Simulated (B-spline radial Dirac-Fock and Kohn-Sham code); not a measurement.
## Atomic roentgenium: differential elastic cross section for electrons at 180 eV

Calculated with an atomic code on a B-spline grid, using relativistic (Dirac) partial waves in the static field of the Dirac-Fock atom with Furness-McCarthy exchange, without polarisation or absorption potentials. Below a few hundred eV the neglected polarisation potential matters, most of all at small angles.

The run's input, task.json:

```json
{"items": [{
  "Z": 111,
  "q": 0,
  "cfg": [[1, 0, 2], [2, 0, 2], [2, 1, 6], [3, 0, 2], [3, 1, 6], [3, 2, 10], [4, 0, 2], [4, 1, 6], [4, 2, 10], [4, 3, 14], [5, 0, 2], [5, 1, 6], [5, 2, 10], [5, 3, 14], [6, 0, 2], [6, 1, 6], [6, 2, 10], [7, 0, 1]],
  "A": 282,
  "rrms": 6.0522,
  "do": "elastic",
  "energies": [[180.0, 0]],
  "theta": [5, 10, 15, 20, 25, 30, 35, 40, 45, 50, 55, 60, 65, 70, 75, 80, 85, 90, 95, 100, 105, 110, 115, 120, 125, 130, 135, 140, 145, 150, 155, 160, 165, 170, 175]
}]}
```

Command: `python xray2_run.py task.json out`

```
θ (°)  dσ/dΩ (a₀²/sr)  Sherman function
    5            55.8             0.008
   10            36.2             0.018
   15            18.3             0.035
   20            7.47             0.059
   25            2.56             0.075
   30           0.766             0.004
   35           0.199            -0.418
   40          0.0725            -0.943
   45           0.136             0.078
   50           0.268             0.390
   55           0.353             0.480
   60           0.316             0.562
   65           0.185             0.682
   70          0.0706             0.398
   75          0.0985            -0.894
   80           0.311            -0.620
   85           0.628            -0.418
   90           0.887            -0.322
   95           0.940            -0.279
  100           0.750            -0.271
  105           0.420            -0.292
  110           0.142            -0.252
  115          0.0868             0.518
  120           0.297             0.374
  125           0.654             0.239
  130           0.938             0.188
  135           0.954             0.176
  140           0.666             0.196
  145           0.246             0.279
  150          0.0226            -0.264
  155           0.322            -0.244
  160            1.30            -0.102
  165            2.83            -0.054
  170            4.51            -0.029
  175            5.81            -0.013
```

The total elastic cross section is 17.1 a₀², the first transport cross section 8.44 a₀² and the second, weighted with (3/2) sin²θ, 6.37 a₀². The mean deflection is ⟨1 − cos θ⟩ = 0.493, and 26 % of the collisions scatter beyond 90°.

On this grid of angles the cross section has minima near 40°, 70°, 115°, 150°, from interference among the few low partial waves with large phase shifts.

Phase shifts modulo π (rad) for κ = −1 to −5: 0.258, 0.594, 0.973, 0.857, -0.289.
